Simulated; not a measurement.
Reactions of CH$_{6}$FNOSi, SMILES `OCN[SiH2]F`.

Gas-phase electronic energies from the program, PBE0-D4/def2-TZVP geometries. CCSD(T)/CBS is the MP2 limit (def2-TZVPP, def2-QZVPP) plus CCSD(T) − MP2 in def2-TZVPP, frozen cores. This one scheme is used for every species. Functionals use def2-TZVPP. B3LYP here is the variant with VWN-RPA as its local correlation; programs differ in this. For Br outer-core shells are correlated without core-valence functions, which leaves a few kJ/mol of doubt a bond. Scalar relativity is left out up to krypton. Each species was taken in one conformer, which may not be the lowest.

```tsv
reaction	B3LYP-D4 (eV)	ωB97X-V (eV)	PBE-D4 (eV)	CCSD(T)/CBS(def2) (eV)
`OCN[SiH2]F` → `NC(F)[SiH2]O`	1.24	1.25	1.15	1.32
`OCN[SiH2]F` → `NC(F)O[SiH3]`	1.39	1.34	1.35	1.49
`OCN[SiH2]F` → `N[SiH](F)CO`	-0.30	-0.29	-0.29	-0.32
`OCN[SiH2]F` + H₂S → `OCN[SiH2]S` + H–F	0.92	0.92	0.75	0.86
`OCN[SiH2]F` + H₂ → `OCN[SiH3]` + H–F	1.46	1.45	1.38	1.43
`OCN[SiH2]F` + CH₄ → `C[SiH2]NCO` + H–F	1.72	1.69	1.57	1.65
`OCN[SiH2]F` + HBr → `OCN[SiH2]Br` + H–F	0.60	0.59	0.49	0.53
`OCN[SiH2]F` + NH₃ → `N[SiH2]NCO` + H–F	1.02	1.01	0.95	0.97
`OCN[SiH2]F` + `NBO` → `OBNCO` + `N[SiH2]F`	0.06	0.05	0.06	0.04
`OCN[SiH2]F` + H–F → `FCN[SiH2]F` + H₂O	-0.10	-0.10	-0.08	-0.05
```

Largest T1 diagnostic: 0.012, for `NC(F)[SiH2]O`.

Wall times of runs on species here (2 to 14 atoms): PBE-D4/def2-TZVPP single point (20 runs), 0.1 to 5.5 s each on 2 to 4 threads; MP2/def2-QZVPP single point (11 runs), 6.5 to 45 s each on 2 to 4 threads, plus one NVIDIA H100 GPU for one of the runs. They ran on various AMD EPYC, Arm Neoverse and Intel Xeon processors (where recorded). Some hosts and some GPUs were shared with other jobs. The program was a development build.
